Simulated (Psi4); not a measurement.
C2H3S, charge -1, singlet, at a GFN2-xTB geometry (a gas-phase anion, which may not be bound at this level); MP2/aug-cc-pVTZ (Psi4 1.11).

Input for Psi4:
```
memory 2 GB

molecule mol {
-1 1
C    -0.080061   -0.811180   -0.867361
S    -0.019105   -0.027651    0.834769
C    -0.018401    0.667966   -0.832718
H     0.966939   -1.195189   -1.042215
H     0.868718    1.273267   -1.084239
H    -0.939205    1.223615   -1.029387
}

set {
  basis aug-cc-pvtz
  reference rhf
  freeze_core true
}

energy('mp2')
print_variables()
```

The log (banner, timings and long lists left out):

```
    SCF Algorithm Type (re)set to DF.

   => Loading Basis Set <=

    Name: AUG-CC-PVTZ
    Role: ORBITAL
    Keyword: BASIS

         ---------------------------------------------------------
                                   SCF
               by Justin Turney, Rob Parrish, Andy Simmonett
                          and Daniel G. A. Smith
                              RHF Reference
         ---------------------------------------------------------

  ==> Geometry <==

    Molecular point group: c1
    Full point group: C1

    Geometry (in Angstrom), charge = -1, multiplicity = 1:

       Center              X                  Y                   Z               Mass
    ------------   -----------------  -----------------  -----------------  -----------------
         C           -0.064993698989    -0.789301247586    -0.920039727821    12.000000000000
         S           -0.004037698989    -0.005772247586     0.782090272179    31.972071174400
         C           -0.003333698989     0.689844752414    -0.885396727821    12.000000000000
         H            0.982006301011    -1.173310247586    -1.094893727821     1.007825032230
         H            0.883785301011     1.295145752414    -1.136917727821     1.007825032230
         H           -0.924137698989     1.245493752414    -1.082065727821     1.007825032230

  Running in c1 symmetry.

  Rotational constants: A =      0.82265  B =      0.37079  C =      0.27787 [cm^-1]
  Rotational constants: A =  24662.53951  B =  11115.94533  C =   8330.24298 [MHz]
  Nuclear repulsion =   92.063249288871162

  Charge       = -1
  Multiplicity = 1
  Electrons    = 32
  Nalpha       = 16
  Nbeta        = 16

  ==> Algorithm <==

  SCF Algorithm Type is DF.
  DIIS enabled.
  MOM disabled.
  Fractional occupation disabled.
  Guess Type is SAD.
  Energy threshold   = 1.00e-08
  Density threshold  = 1.00e-08
  Integral threshold = 1.00e-12

  ==> Primary Basis <==

  Basis Set: AUG-CC-PVTZ
    Blend: AUG-CC-PVTZ
    Number of shells: 71
    Number of basis functions: 211
    Number of Cartesian functions: 244
    Spherical Harmonics?: true
    Max angular momentum: 3

   => Loading Basis Set <=

    Name: (AUG-CC-PVTZ AUX)
    Role: JKFIT
    Keyword: DF_BASIS_SCF

  ==> Integral Setup <==

  SCF_SUBTYPE=INCORE selected. In-core MEM_DF algorithm will be used.
  Using in-core AOs.

  ==> MemDFJK: Density-Fitted J/K Matrices <==

    J tasked:                   Yes
    K tasked:                   Yes
    wK tasked:                   No
    Algorithm:                 Core
    Schwarz Cutoff:           1E-12
    Mask sparsity (%):       0.0000
    Fitting Condition:        1E-10

   => Auxiliary Basis Set <=

  Basis Set: (AUG-CC-PVTZ AUX)
    Blend: AUG-CC-PVTZ-JKFIT
    Number of shells: 144
    Number of basis functions: 492
    Number of Cartesian functions: 607
    Spherical Harmonics?: true
    Max angular momentum: 4

  Minimum eigenvalue in the overlap matrix is 4.5211444695E-05.
  Reciprocal condition number of the overlap matrix is 3.9987385415E-06.
    Using symmetric orthogonalization.

  ==> Pre-Iterations <==

  SCF Guess: Superposition of Atomic Densities via on-the-fly atomic UHF (no occupation information).

   -------------------------
    Irrep   Nso     Nmo
   -------------------------
     A        211     211
   -------------------------
    Total     211     211
   -------------------------

  ==> Iterations <==

                           Total Energy        Delta E     RMS |[F,P]|

   @DF-RHF iter SAD:  -474.43396960615547   -4.74434e+02   0.00000e+00
   @DF-RHF iter   1:  -474.80992077568965   -3.75951e-01   2.28815e-03 ADIIS/DIIS
   @DF-RHF iter   2:  -474.89383902952306   -8.39183e-02   1.61069e-03 ADIIS/DIIS
   @DF-RHF iter   3:  -474.95692840037646   -6.30894e-02   1.93236e-04 ADIIS/DIIS
   @DF-RHF iter   4:  -474.95857098311501   -1.64258e-03   6.34356e-05 DIIS
   @DF-RHF iter   5:  -474.95878982843925   -2.18845e-04   1.83723e-05 DIIS
[...]

  ==> Post-Iterations <==

    Orbital Energies [Eh]
    ---------------------

    Doubly Occupied:

[...]
      16A     -0.072544

    Virtual:

[...]
    Final Occupation by Irrep:
              A
    DOCC [    16 ]
    NA   [    16 ]
    NB   [    16 ]

  @DF-RHF Final Energy:  -474.95881966443176

   => Energetics <=

    Nuclear Repulsion Energy =             92.0632492888711624
    One-Electron Energy =                -843.6439950455873031
    Two-Electron Energy =                 276.6219260922844114
    Total Energy =                       -474.9588196644317577

Computation Completed

Properties will be evaluated at   0.000000,   0.000000,   0.000000 [a0]

Properties computed using the SCF density matrix

 Multipole Moments:

 ------------------------------------------------------------------------------------
     Multipole            Electronic (a.u.)      Nuclear  (a.u.)        Total (a.u.)
 ------------------------------------------------------------------------------------

 L = 1.  Multiply by 2.5417464519 to convert [e a0] to [Debye]
 Dipole X            :         -0.3732520            0.8826652            0.5094133
 Dipole Y            :         -0.2478962            1.2816771            1.0337809
 Dipole Z            :          3.1816501           -3.0860202            0.0956299
 Magnitude           :                                                    1.1564385

 ------------------------------------------------------------------------------------

  //>>>>>>>>>>>>>>>>>>>>>>>>>>>>>>>>>>>//
  //               DFMP2               //
  //<<<<<<<<<<<<<<<<<<<<<<<<<<<<<<<<<<<//

   => Loading Basis Set <=

    Name: (AUG-CC-PVTZ AUX)
    Role: RIFIT
    Keyword: DF_BASIS_MP2

	 --------------------------------------------------------
	                          DF-MP2
	      2nd-Order Density-Fitted Moller-Plesset Theory

	        Rob Parrish, Justin Turney, Andy Simmonett,
	           Ed Hohenstein, and C. David Sherrill
	 --------------------------------------------------------

   => Auxiliary Basis Set <=

  Basis Set: (AUG-CC-PVTZ AUX)
    Blend: AUG-CC-PVTZ-RI
    Number of shells: 135
    Number of basis functions: 497
    Number of Cartesian functions: 628
    Spherical Harmonics?: true
    Max angular momentum: 4

	 --------------------------------------------------------
	                 NBF =   211, NAUX =   497
	 --------------------------------------------------------
	   CLASS    FOCC     OCC    AOCC    AVIR     VIR    FVIR
	   PAIRS       7      16       9     195     195       0
	 --------------------------------------------------------

	-----------------------------------------------------------
	 ==================> DF-MP2 Energies <====================
	-----------------------------------------------------------
	 Reference Energy          =    -474.9588196644317577 [Eh]
	 Singles Energy            =      -0.0000000000000000 [Eh]
	 Same-Spin Energy          =      -0.1306747299259879 [Eh]
	 Opposite-Spin Energy      =      -0.4078385715131349 [Eh]
	 Correlation Energy        =      -0.5385133014391227 [Eh]
	 Total Energy              =    -475.4973329658708963 [Eh]
	-----------------------------------------------------------
	 ================> DF-SCS-MP2 Energies <==================
	-----------------------------------------------------------
	 SCS Same-Spin Scale       =       0.3333333333333333 [-]
	 SCS Opposite-Spin Scale   =       1.2000000000000000 [-]
	 SCS Same-Spin Energy      =      -0.0435582433086626 [Eh]
	 SCS Opposite-Spin Energy  =      -0.4894062858157618 [Eh]
	 SCS Correlation Energy    =      -0.5329645291244244 [Eh]
	 SCS Total Energy          =    -475.4917841935561569 [Eh]
	-----------------------------------------------------------

  Variable Map:
  ----------------------------------------------------------------------------
[...]
  Array Variable Map:
  ----------------------------------------------------------------------------
[...]
[...]
```
